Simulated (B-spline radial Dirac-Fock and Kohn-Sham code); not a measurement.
# Ac³⁺: photoemission with 4790 eV photons

System: the Ac³⁺ ion, 1s2 2s2 2p6 3s2 3p6 3d10 4s2 4p6 4d10 4f14 5s2 5p6 5d10 6s2 6p6.

The computed values come from a B-spline atomic structure program: independent-particle photoionisation in a Dirac-Hartree-Slater potential with a Latter tail, all multipoles, thresholds from Dirac-Fock ΔSCF. The asymmetry parameter β is from the dipole term alone. Kinetic energies are from the vacuum level.

| subshell | electrons | binding (eV) | kinetic (eV) | σ (kb) | β |
| --- | --- | --- | --- | --- | --- |
| 3p1/2 | 2 | 4693.5 | 96.50 | 22.1 | 0.55 |
| 3p3/2 | 4 | 3953.3 | 836.7 | 57.7 | 1.19 |
| 3d3/2 | 4 | 3402.4 | 1387.6 | 82.6 | 1.00 |
| 3d5/2 | 6 | 3251.9 | 1538.1 | 112 | 1.11 |
| 4s | 2 | 1306.8 | 3483.2 | 5.50 | 1.83 |
| 4p1/2 | 2 | 1151.9 | 3638.1 | 7.09 | 1.68 |
| 4p3/2 | 4 | 960.7 | 3829.3 | 15.4 | 1.69 |
| 4d3/2 | 4 | 711.5 | 4078.5 | 14.7 | 1.40 |
| 4d5/2 | 6 | 676.1 | 4113.9 | 19.8 | 1.35 |
| 4f5/2 | 6 | 347.3 | 4442.7 | 5.27 | 1.01 |
| 4f7/2 | 8 | 338.7 | 4451.3 | 6.49 | 0.98 |
| 5s | 2 | 309.2 | 4480.8 | 1.44 | 1.84 |
| 5p1/2 | 2 | 248.8 | 4541.2 | 1.69 | 1.72 |
| 5p3/2 | 4 | 206.3 | 4583.7 | 3.48 | 1.74 |
| 5d3/2 | 4 | 114.8 | 4675.2 | 2.56 | 1.44 |
| 5d5/2 | 6 | 108.5 | 4681.5 | 3.42 | 1.37 |
| 6s | 2 | 70.47 | 4719.5 | 0.299 | 1.84 |
| 6p1/2 | 2 | 51.31 | 4738.7 | 0.302 | 1.73 |
| 6p3/2 | 4 | 43.86 | 4746.1 | 0.593 | 1.74 |

Branching ratios of the spin-orbit partners (statistical value in brackets): 3p 2.61 (2.00), 3d 1.36 (1.50), 4p 2.17 (2.00), 4d 1.35 (1.50), 4f 1.23 (1.33), 5p 2.06 (2.00), 5d 1.33 (1.50), 6p 1.96 (2.00).

Run: 8.1 s of CPU time on 1 thread of Neoverse-V1 (shared host), peak memory 0.47 GiB.
